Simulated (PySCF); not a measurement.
# EPR parameters of C6H8NSi

C₆H₈NSi (doublet state).
Structure used (GFN2-xTB), in Å, numbered top down from 1:
```xyz
16
C6H8NSi angstrom
C     -3.0757    0.2179    0.1309
C     -2.1710   -0.6862    0.4863
C     -0.7380   -0.5486    0.3138
N      0.0683   -1.4985    0.7010
C      1.4055   -1.0930    0.4063
C      1.3019    0.2814   -0.2310
Si     2.6981    1.2754   -0.8033
C     -0.0446    0.5641   -0.2638
H     -2.8053    1.1545   -0.3273
H     -4.1283    0.0541    0.2888
H     -2.4711   -1.6186    0.9447
H      1.8689   -1.8271   -0.2613
H      1.9950   -1.0838    1.3289
H      4.0561    0.7914   -0.6390
H      2.5310    2.5677   -1.4386
H     -0.4985    1.4580   -0.6478
```

The hyperfine couplings belong to this conformer and change with its torsions.

Identity: `C=CC1=NCC([SiH2])=C1` [radical].

Computed, not measured: UKS B3LYP, pcH-1 on C H N Si, non-relativistic, mean-field spin-orbit, GIAO (PySCF). Geometry: GFN2-xTB, one conformer, isolated molecule. Couplings are sensitive to structure, and on GFN2-xTB geometries they can be far from those on DFT ones, by a factor of two or more for some ions and for spin on atoms past the first row. No stability test was run, so a lower SCF solution isn't excluded. ⟨S²⟩ is 0.777 where a pure state has 0.75.

```
g1, g2, g3                      : 2.00218, 2.00387, 2.00511
g_iso                           : 2.00372
Form of g                       : rhombic: the two nearest values differ by 42 % of g3 − g1
⟨S²⟩                            : 0.7767 (exact 0.7500)
HOMO–LUMO gap, α and β orbitals : 3.43, 4.22 eV
Basis functions                 : 290
```

Isotropic coupling and dipolar principal values T1 to T3, in MHz:

```
atom  isotope   a_iso  of which spin–orbit      T1     T2    T3  Mulliken spin population
  C1      13C    -3.7                  0.0    -6.3    2.9   3.4                     -0.04
  C2      13C     3.7                  0.0    -2.0   -1.2   3.2                      0.03
  C3      13C   -20.2                  0.0   -12.4    5.4   7.0                     -0.09
  N4      14N     7.4                  0.0    -9.0   -8.9  18.0                      0.19
  C5      13C    -3.3                  0.0    -0.9    0.4   0.6                      0.00
  C6      13C   -34.6                  0.0   -21.2    9.5  11.7                     -0.19
 Si7     29Si  -124.3                  1.0  -161.7   80.6  81.1                      0.88
  C8      13C    28.0                 -0.1   -25.0  -23.9  48.9                      0.31
  H9       1H     2.5                  0.0    -2.4   -0.9   3.3                      0.00
 H10       1H     2.7                  0.0    -0.7   -0.5   1.1                      0.00
 H11       1H    -2.2                  0.0    -0.8   -0.7   1.6                      0.00
 H12       1H    19.5                  0.0    -2.3    0.8   1.5                      0.01
 H13       1H    19.2                  0.0    -2.3    0.7   1.5                      0.01
 H14       1H   -44.5                  0.0   -10.9    4.2   6.7                     -0.04
 H15       1H   -43.4                  0.0   -10.5    4.0   6.4                     -0.04
 H16       1H   -19.6                  0.0    -9.9   -1.0  10.9                     -0.01
```

Largest spin populations (Mulliken): Si7 (+0.88), C8 (+0.31), C6 (-0.19) and N4 (+0.19). Three atoms exceed +0.15. The positive populations add up to 1.43 and the negative ones to -0.43, together 2S = 1. The angles at Si7 add up to 360.0°, so it is planar; its axial dipolar tensor and the negative couplings of its protons fit spin in a p orbital normal to that plane.

Axes: g2 points within 10° of the C8–H16 bond and g3 points within 5° of the C6–Si7 bond.

Under fast tumbling the dipolar parts average out, and these isotropic splittings remain (the largest six): 2 × 1H (H14/H15, I = 1/2, 3 lines) with 1.57 mT, 1 × 1H (H16, I = 1/2, 2 lines) with 0.70 mT, 2 × 1H (H12/H13, I = 1/2, 3 lines) with 0.69 mT, 1 × 14N (N4, I = 1, 3 lines) with 0.27 mT, 1 × 1H (H10, I = 1/2, 2 lines) with 0.09 mT and 1 × 1H (H9, I = 1/2, 2 lines) with 0.09 mT.

Nuclei that the bonding pattern makes equivalent are averaged, as if the motion that swaps them (rotation, inversion, ring flip) were fast.

The 13C coupling of C6 (-34.6 MHz) shows only in satellite lines or after enrichment, since that isotope makes up about 1.07 % of natural carbon.

The 29Si coupling of Si7 (-124.3 MHz) shows only in satellite lines or after enrichment, since that isotope makes up about 4.7 % of natural silicon.

The spin density at the nucleus, in bohr⁻³, is negative for C6 (-0.0308), C3 (-0.0180) and H14/H15 (-0.0098), for instance. A restricted open-shell determinant has no negative spin density anywhere; here it arises because α and β orbitals differ (spin polarisation).

Timing: the PySCF run behind this (16 atoms in its input) took 1.8 min of wall time on one thread of Arm Neoverse V1, with a peak memory of 0.96 GiB. The host was shared, so the time is rough.
